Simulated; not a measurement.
Results of a calculation; reference values are marked as such.
Mean orbital radii <r> (bohr) of neutral mendelevium, [Rn] 5f13 7s2, of relativity; Dirac values are averaged over j with weights 2j + 1. Spin-unpolarised spherical Kohn-Sham, PBE, point nucleus unless stated (finite: rms radius 5.8921 fm), a radial shooting solver on a logarithmic mesh with Libxc functionals. A level marked "c x" has the speed of light scaled by that factor and shares open shells by 2j + 1; other Dirac levels either fill j = l - 1/2 first or share by 2j + 1.

shell       non-rel.
4p            0.3215
4d            0.3145
4f            0.2953
5s            0.6522
5p            0.6745
5d            0.7340
6s             1.504
6p             1.710
5f            0.9968
7s             4.593
6d (empty)     3.208
7p (empty)     6.073

Give the values at the level "Dirac, low j first".

Answer. 
shell       Dirac, low j first  change of magnitude (%)
4p                      0.2973                    -7.54
4d                      0.3104                    -1.30
4f                      0.3001                    +1.61
5s                      0.5560                   -14.76
5p                      0.6273                    -7.00
5d                      0.7311                    -0.41
6s                       1.230                   -18.20
6p                       1.576                    -7.82
5f                       1.099                   +10.29
7s                       3.803                   -17.19
6d (empty)                   -                        -
7p (empty)                   -                        -

Time and hardware: of two timed runs behind this, the shorter took 0.2 s of wall time and the longer 0.25 s, on one thread (processor not recorded).
